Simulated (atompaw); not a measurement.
# Pseudopotential generation for manganese: PAW (atompaw), PBE, scalar-relativistic.

manganese (Mn), PAW, made with atompaw 4.2.0.5 (PBE, scalar-relativistic). Core [Ne], reference 3s2 3p6 3d5 4s2 4p0. Waves: 3s (bound): rc 0.90 bohr; 4s (bound): rc 1.60 bohr; 3p (bound): rc 1.55 bohr; 4p (bound, empty): rc 1.60 bohr; 3d (bound): rc 1.60 bohr; 3d channel at 1 Ry: rc 1.60 bohr. Local part: bessel scheme, radius 1.30 bohr. Core correction: smooth core density matched at 1.15 bohr. Augmentation charge: sinc compensation charge, radius 1.45 bohr; PAW radius 1.60 bohr; waves and projectors: custom rrkj vanderbiltortho.

All-electron outer shells of the reference configuration (PBE, scalar-relativistic, ld1.x):

```
shell  level (eV)  outermost node (bohr)  outermost maximum (bohr)
   2s     -743.95                   0.08                      0.23
   2p     -630.19                      –                      0.19
   3s      -85.88                   0.34                      0.74
   3p      -54.59                   0.31                      0.75
   3d       -6.77                      –                      0.76
   4s       -5.11                   1.05                      2.51
   4p       -1.37                   1.16                      3.43
```

Question: Estimate the cutoffs (Ry, on a coarse ladder) from which the occupation-weighted sum of valence levels, in a spherical-Bessel basis at the reference potential, stays within 10 and 1 mRy of its value at 400 Ry.

Answer: 50 Ry and 100 Ry.

Question: What does a ghost test show?

Answer: No extra level below or beside the all-electron valence levels (s, p, d, f tested).

Question: Is the overlap operator S = 1 + Σ q|β⟩⟨β| positive definite (Bessel basis up to 400 Ry)?

Answer: Yes: its lowest eigenvalue is 0.10 (s channel).

Time and hardware: the atompaw run behind this took 4.7 s on one thread (processor not recorded).
